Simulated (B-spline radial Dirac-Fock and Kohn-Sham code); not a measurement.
**The Pu atom: differential elastic cross section for electrons at 100 keV**

The computed values come from a radial B-spline solver: relativistic (Dirac) partial waves in the static field of the Dirac-Fock atom with Furness-McCarthy exchange, without polarisation or absorption potentials.

```
θ (°)  dσ/dΩ (Å²/sr)  Sherman function
    0            394             0.000
    1           61.2             0.000
    2           13.2             0.000
    3           4.23             0.000
    5          0.901             0.000
    7          0.311             0.000
   10         0.0972             0.000
   15         0.0254             0.001
   20        0.00920             0.006
   25        0.00417             0.016
   30        0.00220             0.031
   40       0.000820             0.060
   50       0.000405             0.059
   60       0.000243             0.008
   70       0.000165            -0.084
   80       0.000121            -0.198
   90       9.43e-05            -0.316
  100       7.67e-05            -0.417
  110       6.47e-05            -0.490
  120       5.63e-05            -0.524
  130       5.05e-05            -0.516
  140       4.64e-05            -0.467
  150       4.36e-05            -0.383
  160       4.18e-05            -0.271
  170       4.08e-05            -0.140
  180       4.04e-05             0.000
```

The total elastic cross section is 0.308 Å², the first transport cross section 0.00197 Å² and the second, weighted with (3/2) sin²θ, 0.00413 Å². The mean deflection is ⟨1 − cos θ⟩ = 0.00640, and 0.12 % of the collisions scatter beyond 90°.

Phase shifts modulo π (rad) for κ = −1 to −5: -1.399, 0.391, -0.269, -0.693, -0.998.
